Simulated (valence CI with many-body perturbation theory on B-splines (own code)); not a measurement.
**Ac²³⁺: calculated level list**

Calculated by relativistic CI+MBPT: six valence electrons over a frozen Dirac-Fock core [Kr] 4d10 4f14, a basis of 9 s, 9 p, 8 d, 6 f, 3 g, 1 h functions for each j, with the one-electron correlation potential Σ1 (screened to all orders), the two-electron term Σ2, the three-electron term Σ3, Breit, model QED; selected single and double excitations, second order for the rest, scaled by the run's own slope (own B-spline code, finite nucleus).

No measured spectrum was set against this ion. As an estimate, levels hold to about 250 cm⁻¹ or 0.2 % of their energy and the worst to 1 %, as in measured heavy ions of charge 2 to 7; those with d or f electrons hold less well. Among the levels kept, up to 290 cm⁻¹ of a level comes from second order outside the variational space, and about a tenth of that is noise between levels of different J, which matters for small intervals. The list stops below the first excitations out of the core.

Levels 1 to 14 of 14, with energies above the lowest level, (5s^2 5p1/2^2 5p3/2^2) J=2. "Leading %" is the weight of the configuration and term that name the level; weights of strongly mixed levels are sums over their largest components and can fall short. In the jj column 3d3/2^4 stands for four electrons in 3d with j = 3/2. Lifetimes count E1, E2, E3, M1 and M2 decay at the calculated energies, and are blank where another channel may lead or the interval is too uncertain; long ones can be off by a factor of two.

```tsv
No.	Configuration	Term	J	E (cm⁻¹)	Leading %	g	Lifetime	Second component	Leading jj
1	5s2 5p4	3P	2	0	69	1.347		30 % 5s2 5p4 1D	5s^2 5p1/2^2 5p3/2^2 (99 %)
2	5s2 5p4	1S	0	40246	62		314 ms	37 % 5s2 5p4 3P	5s^2 5p1/2^2 5p3/2^2 (99 %)
3	5s2 5p4	3P	1	415550	99	1.500	666 ns		5s^2 5p1/2 5p3/2^3 (99 %)
4	5s2 5p4	1D	2	435910	69	1.150	1.20 μs	30 % 5s2 5p4 3P	5s^2 5p1/2 5p3/2^3 (99 %)
5	5s2 5p3 5d	3D°	2	744540	30	1.055	158 ps	20 % 5s2 5p3 5d 3F°	5s^2 5p1/2^2 5p3/2 5d3/2 (97 %)
6	5s2 5p3 5d	3P°	1	755850	28	1.151	80.8 ps	27 % 5s2 5p3 5d 3D°	5s^2 5p1/2^2 5p3/2 5d3/2 (94 %)
7	5s2 5p3 5d	3P°	0	756910	58		44.7 ns	29 % 5s2 5p3 5d 5D°	5s^2 5p1/2^2 5p3/2 5d3/2 (98 %)
8	5s2 5p3 5d	3F°	3	760960	28	1.130	254 ns	20 % 5s2 5p3 5d 3D°	5s^2 5p1/2^2 5p3/2 5d3/2 (93 %)
9	5s2 5p3 5d	3P°	2	825230	20	1.304	36.7 ps	19 % 5s 5p5 3P°	5s^2 5p1/2^2 5p3/2 5d5/2 (79 %)
10	5s2 5p3 5d	3F°	4	826710	48	1.269	192 μs	28 % 5s2 5p3 5d 5D°	5s^2 5p1/2^2 5p3/2 5d5/2 (98 %)
11	5s2 5p4	3P	0	868240	62		284 ns	37 % 5s2 5p4 1S	5s^2 5p3/2^4 (98 %)
12	5s2 5p3 5d	3D°	3	886220	36	1.180	3.22 ps	19 % 5s2 5p3 5d 1F°	5s^2 5p1/2^2 5p3/2 5d5/2 (90 %)
13	5s2 5p3 5d	3P°	1	896890	31	1.096	5.99 ps	20 % 5s2 5p3 5d 1P°	5s^2 5p1/2^2 5p3/2 5d5/2 (88 %)
14	5s 5p5	3P°	2	929020	74	1.440	3.98 ps	7 % 5s2 5p3 5d 5D°	5s 5p1/2^2 5p3/2^3 (74 %)
```

The ionisation energy to 5s2 5p3 2P°_3/2 of the next ion comes out as 652.92 eV (NIST: 670 ± 30 eV (theoretical)). All 14 levels together are meant to be complete up to 933680 cm⁻¹.

The calculation behind this took 7.8 min on one thread of Intel Xeon at 2.3 GHz. The host was shared with other jobs.
